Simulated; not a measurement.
Born–Oppenheimer molecular dynamics of C2H12BNSi2 (18 atoms, charge 0, multiplicity 1). It starts from a relaxed structure.

Theory: RKS PBE-D4/STO-3G.

* ensemble: NVT, Langevin thermostat
* time step: 0.25 fs
* steps asked: 141
* set temperature: 700 K
* friction: 0.001 /fs
* masses: H 2.014 u
* seed: 284685

First frame:

```xyz
18
Properties=species:S:1:pos:R:3
B 0.419 -0.980 -1.831
C 0.737 -1.054 -0.331
Si 2.619 -0.942 -0.101
Si -0.049 0.427 0.551
N -1.829 0.290 0.368
C -2.572 1.401 1.067
H 0.722 -0.020 -2.452
H -0.127 -1.859 -2.401
H 0.379 -1.986 0.142
H 3.118 0.322 -0.618
H 3.284 -2.035 -0.794
H 2.936 -1.031 1.318
H 0.527 1.660 0.007
H 0.218 0.396 1.984
H -2.076 0.380 -0.662
H -2.343 2.435 0.703
H -2.335 1.366 2.151
H -3.666 1.243 0.952
```

(1) What does the run give?

(2) What happens to the structure?

(3) How do temperature and energy run in time?

Results:

(1) The run went to its last step.

| Quantity | Value |
| --- | --- |
| steps done | 141 |
| time covered | 35.25 fs |
| mean temperature over the second half | 343 K |
| spread of the potential energy over the second half | 8.9 meV per atom |
| mean potential energy of the second half above the start | 49.3 meV per atom |

The mean temperature of the second half is 51 % below the set value. A run of 0.035 ps of so small a system gives no equilibrium averages. Limits of this set-up: minimal basis.

(2) The same pairs are bonded in the first frame and the last. Pairs count as bonded within 1.25 times the sum of covalent radii (0.12 Å more for H–H). Another seed would give other details.

(3) 
```json
{"time (fs)": "0.0", "T (K)": "661", "potential energy less start (eV)": "0.000"}
{"time (fs)": "1.0", "T (K)": "633", "potential energy less start (eV)": "0.048"}
{"time (fs)": "2.0", "T (K)": "591", "potential energy less start (eV)": "0.173"}
{"time (fs)": "3.0", "T (K)": "524", "potential energy less start (eV)": "0.327"}
{"time (fs)": "4.0", "T (K)": "466", "potential energy less start (eV)": "0.467"}
{"time (fs)": "5.0", "T (K)": "424", "potential energy less start (eV)": "0.572"}
{"time (fs)": "6.0", "T (K)": "399", "potential energy less start (eV)": "0.638"}
{"time (fs)": "7.0", "T (K)": "375", "potential energy less start (eV)": "0.682"}
{"time (fs)": "8.0", "T (K)": "358", "potential energy less start (eV)": "0.722"}
{"time (fs)": "9.0", "T (K)": "346", "potential energy less start (eV)": "0.763"}
{"time (fs)": "10.0", "T (K)": "333", "potential energy less start (eV)": "0.801"}
{"time (fs)": "11.0", "T (K)": "318", "potential energy less start (eV)": "0.836"}
{"time (fs)": "12.0", "T (K)": "302", "potential energy less start (eV)": "0.863"}
{"time (fs)": "13.0", "T (K)": "294", "potential energy less start (eV)": "0.886"}
{"time (fs)": "14.0", "T (K)": "285", "potential energy less start (eV)": "0.902"}
{"time (fs)": "15.0", "T (K)": "284", "potential energy less start (eV)": "0.900"}
{"time (fs)": "16.0", "T (K)": "302", "potential energy less start (eV)": "0.865"}
{"time (fs)": "17.0", "T (K)": "330", "potential energy less start (eV)": "0.802"}
{"time (fs)": "18.0", "T (K)": "361", "potential energy less start (eV)": "0.733"}
{"time (fs)": "19.0", "T (K)": "388", "potential energy less start (eV)": "0.683"}
{"time (fs)": "20.0", "T (K)": "389", "potential energy less start (eV)": "0.677"}
{"time (fs)": "21.0", "T (K)": "385", "potential energy less start (eV)": "0.721"}
{"time (fs)": "22.0", "T (K)": "361", "potential energy less start (eV)": "0.792"}
{"time (fs)": "23.0", "T (K)": "333", "potential energy less start (eV)": "0.856"}
{"time (fs)": "24.0", "T (K)": "330", "potential energy less start (eV)": "0.878"}
{"time (fs)": "25.0", "T (K)": "350", "potential energy less start (eV)": "0.848"}
{"time (fs)": "26.0", "T (K)": "384", "potential energy less start (eV)": "0.797"}
{"time (fs)": "27.0", "T (K)": "403", "potential energy less start (eV)": "0.769"}
{"time (fs)": "28.0", "T (K)": "400", "potential energy less start (eV)": "0.791"}
{"time (fs)": "29.0", "T (K)": "372", "potential energy less start (eV)": "0.870"}
{"time (fs)": "30.0", "T (K)": "333", "potential energy less start (eV)": "0.979"}
{"time (fs)": "31.0", "T (K)": "284", "potential energy less start (eV)": "1.081"}
{"time (fs)": "32.0", "T (K)": "263", "potential energy less start (eV)": "1.146"}
{"time (fs)": "33.0", "T (K)": "262", "potential energy less start (eV)": "1.159"}
{"time (fs)": "34.0", "T (K)": "274", "potential energy less start (eV)": "1.125"}
{"time (fs)": "35.0", "T (K)": "296", "potential energy less start (eV)": "1.077"}
```

Run time: 6.1 min on 1 thread of Arm Neoverse V2, with other jobs on the host, peak memory 0.092 GiB.
